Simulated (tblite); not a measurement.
Species: C4H11FOSi.
Numbering: `[CH3:1][CH2:2][CH2:3][C@@H:4]([F:5])[SiH2:6][OH:7]` (hydrogens: H8, H9, H10 on C1; H11, H12 on C2; H13, H14 on C3; H15 on C4; H16, H17 on Si6; H18 on O7)

Computed with GFN2-xTB (tblite), gas phase: L-BFGS steps from a force-field or distance-geometry start until the largest atomic force falls under 0.01 eV/Å.

Step 2: E = -673.5296 eV
```
atom  x, y, z in Å  |  force x, y, z in eV/Å
C1     -2.6849   -0.2944    0.7894   -0.054  -0.016  -0.022
C2     -1.6199    0.4004   -0.0481   -0.151   0.004   0.024
C3     -0.2578   -0.2695    0.1155   -0.045  -0.009   0.034
C4      0.8084    0.4160   -0.7245    0.143   0.012   0.021
F5      0.9290    1.7379   -0.2659   -0.001  -0.016  -0.113
Si6     2.5665   -0.3554   -0.6527    0.112  -0.048  -0.268
O7      3.2214   -0.2248    0.8217   -0.083  -0.057   0.031
H8     -2.7882   -1.3354    0.4894    0.004  -0.006   0.007
H9     -3.6434    0.1973    0.6546   -0.079   0.010   0.011
H10    -2.4332   -0.2660    1.8470    0.039   0.010  -0.005
H11    -1.5554    1.4496    0.2517    0.071  -0.046  -0.008
H12    -1.9190    0.3792   -1.1019    0.067  -0.031   0.066
H13    -0.3301   -1.3228   -0.1661    0.072   0.058  -0.109
H14     0.0366   -0.2388    1.1692    0.023   0.062  -0.063
H15     0.4846    0.4958   -1.7712   -0.098   0.080   0.154
H16     3.4232    0.3493   -1.6015   -0.021   0.121  -0.083
H17     2.4603   -1.7558   -1.0328    0.016  -0.085   0.232
H18     3.2933    0.6436    1.2146   -0.014  -0.042   0.091
```

Step 3: E = -673.5356 eV
```
atom  x, y, z in Å  |  force x, y, z in eV/Å
C1     -2.6867   -0.2947    0.7894   -0.045  -0.008  -0.007
C2     -1.6227    0.4000   -0.0469   -0.062   0.004   0.000
C3     -0.2601   -0.2693    0.1161    0.043   0.010  -0.006
C4      0.8105    0.4142   -0.7232    0.094   0.071  -0.005
F5      0.9289    1.7399   -0.2680    0.019  -0.078  -0.105
Si6     2.5731   -0.3583   -0.6572   -0.045   0.046  -0.187
O7      3.2181   -0.2249    0.8203   -0.044  -0.077   0.054
H8     -2.7880   -1.3354    0.4896   -0.007  -0.019   0.003
H9     -3.6448    0.1973    0.6549   -0.088   0.006   0.015
H10    -2.4323   -0.2658    1.8462    0.026   0.007   0.006
H11    -1.5537    1.4485    0.2515    0.049  -0.023   0.006
H12    -1.9174    0.3785   -1.1007    0.037  -0.028   0.032
H13    -0.3282   -1.3212   -0.1687    0.053   0.032  -0.097
H14     0.0372   -0.2373    1.1674    0.016   0.047  -0.014
H15     0.4820    0.4980   -1.7685   -0.075   0.056   0.147
H16     3.4222    0.3519   -1.6029    0.026   0.140  -0.127
H17     2.4605   -1.7566   -1.0273    0.024  -0.154   0.201
H18     3.2929    0.6415    1.2162   -0.020  -0.031   0.083
```

Step 4: E = -673.5437 eV
```
atom  x, y, z in Å  |  force x, y, z in eV/Å
C1     -2.6905   -0.2952    0.7898   -0.016   0.007   0.005
C2     -1.6271    0.3993   -0.0451    0.086  -0.005  -0.023
C3     -0.2621   -0.2684    0.1163    0.133   0.020  -0.039
C4      0.8147    0.4131   -0.7214   -0.014   0.098  -0.034
F5      0.9295    1.7411   -0.2732    0.059  -0.079  -0.053
Si6     2.5814   -0.3610   -0.6664   -0.181   0.125  -0.009
O7      3.2122   -0.2266    0.8189   -0.017  -0.066   0.018
H8     -2.7880   -1.3359    0.4898   -0.026  -0.025   0.003
H9     -3.6487    0.1974    0.6556   -0.076  -0.011   0.023
H10    -2.4305   -0.2653    1.8451   -0.002   0.003   0.016
H11    -1.5503    1.4467    0.2513    0.010   0.012   0.023
H12    -1.9145    0.3768   -1.0986   -0.014  -0.021  -0.030
H13    -0.3244   -1.3185   -0.1745    0.031   0.009  -0.067
H14     0.0385   -0.2342    1.1649    0.006   0.017   0.044
H15     0.4765    0.5022   -1.7617   -0.051   0.017   0.067
H16     3.4215    0.3588   -1.6081    0.065   0.140  -0.159
H17     2.4613   -1.7616   -1.0148    0.037  -0.185   0.161
H18     3.2919    0.6375    1.2203   -0.032  -0.056   0.052
```

Question: Estimate the geometry and energy of step 5. (The exact step hangs on the optimiser's Hessian estimate; all steps are aligned on step 4, rigid shifts and turns removed.)

Answer: E = -673.5494 eV, largest force 0.239 eV/Å
```
atom  x, y, z in Å  |  force x, y, z in eV/Å
C1     -2.6938   -0.2955    0.7901    0.020   0.018   0.003
C2     -1.6290    0.3986   -0.0440    0.151  -0.010  -0.033
C3     -0.2615   -0.2675    0.1160    0.142   0.015  -0.032
C4      0.8176    0.4138   -0.7205   -0.080   0.078  -0.050
F5      0.9311    1.7412   -0.2780    0.087  -0.019   0.007
Si6     2.5853   -0.3612   -0.6737   -0.194   0.118   0.074
O7      3.2070   -0.2290    0.8177   -0.007  -0.043  -0.025
H8     -2.7884   -1.3366    0.4901   -0.037  -0.014   0.006
H9     -3.6531    0.1972    0.6567   -0.038  -0.028   0.027
H10    -2.4292   -0.2649    1.8445   -0.026  -0.001   0.016
H11    -1.5475    1.4455    0.2515   -0.017   0.025   0.029
H12    -1.9125    0.3752   -1.0975   -0.039  -0.013  -0.058
H13    -0.3208   -1.3160   -0.1803    0.024  -0.001  -0.037
H14     0.0396   -0.2314    1.1636    0.004  -0.010   0.067
H15     0.4711    0.5059   -1.7553   -0.043  -0.008  -0.034
H16     3.4220    0.3668   -1.6150    0.045   0.099  -0.128
H17     2.4627   -1.7687   -1.0019    0.050  -0.126   0.141
H18     3.2905    0.6329    1.2244   -0.040  -0.081   0.026
```

The energy changes by -0.0057 eV. The first-order estimate −F·Δx gives -0.0077 eV and the mean of the old and new forces, exact on a quadratic surface, -0.0057 eV. The step makes an angle of 54° with the force vector and moves no atom by more than 0.015 Å.

The cost below is that of the whole relaxation. Hardware: an Arm Neoverse N1 with one thread, no GPU, on a shared host. Cost: 0.54 s wall.
